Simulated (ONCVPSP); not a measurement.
## Pseudopotential generation for lithium (Li): ONCV, PBE, scalar-relativistic.

ONCVPSP 4.0.1 input, shortened (lines: element, Z, core and valence counts, functional; n l f; lmax; l rc ep ncon nbas qcut; lloc lpopt rc5 dvloc0; l nproj debl; icmod fcfact rcfact), PBE, scalar-relativistic:

```
  Li 3.00    1    1        4      upf
    1    0    2.00
    2    0    0.50
    1
    0    2.85    0.00    5    9    2.80
    1    2.85    0.25    4    8    2.40
    1    5    2.85    0.00
    0    1    3.30
    1    0    3.60
    0    0.00    0.00
```

In the p channel the program set the typed energies aside and used 0.050 Ha.

All-electron outer shells of the reference configuration (PBE, scalar-relativistic, ld1.x):

```csv
shell,level (eV),outermost node (bohr),outermost maximum (bohr)
1s,-55.76,–,0.36
2s,-5.34,0.83,2.90
```

(1) Estimate the cutoffs (Ha) at which the residual kinetic energy of the hardest occupied pseudo-wave falls to 1 and 0.1 mHa per electron.

(2) Does the potential have ghost states?

## Answers

(1) 2.2 Ha and 3.5 Ha.

(2) No bound ghost flagged; no localised positive-energy state flagged.

Its largest configuration-test error is +5.7 meV (2s1). 1 of 2 tests not solved or not reliable.

The ONCVPSP run behind this needed 0.94 s (wall time) on one thread (processor not recorded).
